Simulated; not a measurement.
Correlation energies from several functionals, in hartree. Species: Al2+ [Ne] 3s1; Lr2+ [Rn] 5f14 7s1; Yb [Xe] 4f14 6s2; Mt4+ [Rn] 5f14 6d5; K [Ar] 4s1. Method: non-relativistic Kohn-Sham, PBE, spin-polarised, spherical densities, point nucleus; computed with a radial shooting solver on a logarithmic mesh with Libxc functionals. Every spin shell is full or empty, so the densities are truly spherical. Functionals are evaluated on that one density, not self-consistently.

\begin{tabular}{lrrrrr}
functional & Al2+ & Lr2+ & Yb & Mt4+ & K \\ \hline
PW92 & -0.87709 & -11.006 & -7.1096 & -11.601 & -1.4889 \\
VWN5 & -0.88160 & -11.049 & -7.1392 & -11.646 & -1.4958 \\
PZ & -0.87394 & -11.020 & -7.1132 & -11.612 & -1.4864 \\
Wigner & -0.54273 & -5.4796 & -3.7651 & -5.6431 & -0.94762 \\
Chachiyo & -0.86134 & -10.897 & -7.0276 & -11.485 & -1.4628 \\
PBE & -0.39223 & -6.6309 & -4.1272 & -7.0154 & -0.73101 \\
LYP & -0.44315 & -5.6501 & -3.7358 & -5.9026 & -0.78142 \\
TPSS & -0.39370 & -6.6258 & -4.1278 & -7.0079 & -0.73380 \\
revTPSS & -0.40361 & -6.6707 & -4.1678 & -7.0517 & -0.75114 \\
SCAN & -0.38998 & -6.6987 & -4.1972 & -7.0544 & -0.72230 \\
r2SCAN & -0.39333 & -6.7019 & -4.2156 & -7.0526 & -0.72931 \\
B95 & -0.46239 & -8.3099 & -5.1153 & -8.8045 & -0.85480 \\
\end{tabular}

Run times: 5 timed runs behind this took 0.11 to 0.4 s of wall time each (median 0.33 s), on one thread (processor not recorded).
